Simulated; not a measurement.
Species: Md39+. Configuration: [Kr] 4d10 4f14 5s2. All-electron calculation, scalar-relativistic Kohn-Sham, r2SCAN, spin-polarised, spherical densities, finite nucleus; meta-GGA in the generalised Kohn-Sham scheme; Fermi nuclear charge, rms radius 5.89 fm (estimated from 0.836 A^(1/3) + 0.57 fm). Program: a radial shooting solver on a logarithmic mesh with Libxc functionals.

Radial electron density D(r) = 4 pi r^2 rho(r):

r (bohr),D(r) (e/bohr)
0.001787,68.79
0.002031,77.79
0.002309,87.35
0.002624,97.31
0.002982,107.4
0.003389,117.4
0.003852,126.9
0.004378,135.4
0.004976,142.5
0.005656,147.6
0.006428,150.5
0.007306,150.9
0.008303,148.8
0.009437,144.6
0.01073,139.2
0.01219,134.0
0.01385,130.4
0.01575,130.3
0.0179,134.9
0.02034,144.9
0.02312,159.4
0.02628,176.2
0.02963,190.8
0.03367,201.1
0.03827,203.0
0.04349,195.6
0.04943,181.8
0.05618,167.4
0.06386,159.7
0.07258,163.1
0.08249,176.3
0.09375,191.3
0.1066,197.4
0.1211,187.7
0.1376,164.7
0.1564,139.7
0.1778,125.7
0.2021,127.4
0.2297,137.2
0.261,141.3
0.2967,130.1
0.3372,104.5
0.3832,73.33
0.4356,45.60
0.495,25.68
0.5626,13.25
0.6395,6.143
0.7268,2.432
0.826,0.7718
0.9388,0.1847
1.067,0.03158
1.213,0.003659
1.378,0.0002723

D(r) has 4 maxima, at r = 0.00696, 0.0368, 0.106, 0.255 bohr, and minima at 0.0149, 0.0654, 0.187 bohr, inside which lie 1.82, 10.69, 30.58 electrons.

Run time: the calculation behind this took 0.27 s of wall time on one thread (processor not recorded).
